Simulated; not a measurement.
The same molecule with X = F, Cl, Br. PBE0-D4/def2-TZVP geometries, multiplicity 1. Each molecule was computed in one conformer, which needn't be the lowest.

Scalar relativity is left out up to krypton.

| X | molecule | mean X–Si bond length / Å | HOMO–LUMO gap (B3LYP/def2-TZVPP) / eV | HOMO energy (ωB97M-V/def2-TZVPP) / eV | HOMO–LUMO gap (ωB97M-V/def2-TZVPP) / eV |
| --- | --- | --- | --- | --- | --- |
| F | `CO[SiH](N)F` | 1.604 | 8.29 | -10.35 | 12.74 |
| Cl | `CO[SiH](N)Cl` | 2.059 | 8.26 | -10.41 | 12.73 |

Question: Give the row for X = Br, `CO[SiH](N)Br`. (An estimate is asked.)

Answer: Computed: 
| X | molecule | mean X–Si bond length / Å | HOMO–LUMO gap (B3LYP/def2-TZVPP) / eV | HOMO energy (ωB97M-V/def2-TZVPP) / eV | HOMO–LUMO gap (ωB97M-V/def2-TZVPP) / eV |
| --- | --- | --- | --- | --- | --- |
| Br | `CO[SiH](N)Br` | 2.229 | 8.12 | -10.27 | 12.51 |

From F to Br the mean X–Si bond length rises at each step, by 0.625 Å in all; the HOMO–LUMO gap (B3LYP/def2-TZVPP) falls at each step, by 0.17 eV in all; the HOMO energy (ωB97M-V/def2-TZVPP) isn't monotonic: highest at Br, lowest at Cl; the HOMO–LUMO gap (ωB97M-V/def2-TZVPP) falls at each step, by 0.23 eV in all. Bonds lengthen as the atom grows down the group.

B3LYP here is the variant with VWN-RPA as its local correlation; programs differ in this.

Spin–orbit coupling is left out; it splits and shifts lone-pair levels of the heavy atoms by tenths of an eV.

Positive LUMOs are unbound, so they and the gaps depend on the basis.

Wall-clock times of runs on species here (11 atoms): PBE0-D4/def2-TZVPP single point (3 runs), 1.5 to 7.5 s each on 2 to 4 threads; PBE0-D4/def2-TZVP vibrational analysis (2 runs), 87 s to 2.7 min each on 4 threads. They ran on AMD EPYC 7R13 or Arm Neoverse V1 (where recorded). Some hosts were shared, and the program was a development build.
